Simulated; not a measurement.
Reactions of CH₄OSi (`C[Si]O`).

Isolated molecules relaxed with PBE0-D4/def2-TZVP; ΔE leaves out vibrations. CCSD(T)/CBS adds triple-zeta CCSD(T) − MP2 to the extrapolated MP2 energy (def2 sets, frozen cores). Small cases extrapolate CCSD(T) itself. Functionals use def2-TZVPP. No spin–orbit coupling; open shells (•) take unrestricted orbitals. Spin–orbit coupling would lower the free atoms: a little for C, O, Si. Elements past krypton have def2 core potentials. Bonds to Br, W are less sure, by a few kJ/mol each and by 10 to 20 or more in all where they break to atoms, as the def2 sets lack core-valence functions. Scalar relativity is left out up to krypton. One conformer a species, not always the lowest.

| reaction | PBE-D4 (eV) | ωB97X-V (eV) | r2SCAN-D4 (eV) | MP2/CBS(def2) (eV) | CCSD(T)/CBS(def2) (eV) |
| --- | --- | --- | --- | --- | --- |
| `C[Si]O` + `CSC=N` → `CS[Si]O` + `CC=N` | -0.95 | -0.97 | -0.96 | -1.00 | -1.00 |
| `C[Si]O` → C• + 4 H• + O• + Si• | 26.82 | 26.49 | 26.40 | 26.88 | 26.52 |
| `C[Si]O` + HBr → `C[Si]Br` + H₂O | -0.09 | 0.02 | -0.04 | -0.11 | -0.07 |
| `C[Si]O` + `[CH3][W]([NH2])(=[O])=[S]` → `C[Si]N` + `[CH3][W](=[O])([OH])=[S]` | -0.06 | -0.04 | -0.08 | 0.01 | 0.01 |

Largest T1 diagnostic: 0.023, for `[CH3][W](=[O])([OH])=[S]`.

Extrapolated directly: `C[Si]O` → C• + 4 H• + O• + Si•.

Wall times of runs on species here (2 to 10 atoms): PBE-D4/def2-TZVPP single point (10 runs), 0.25 to 3.2 s each; PBE0-D4/def2-TZVP vibrational analysis (9 runs), 0.8 s to 2.4 min each. They ran on 2 to 4 threads of various AMD EPYC and Arm Neoverse processors (where recorded). Some hosts were shared, and the program was a development build.
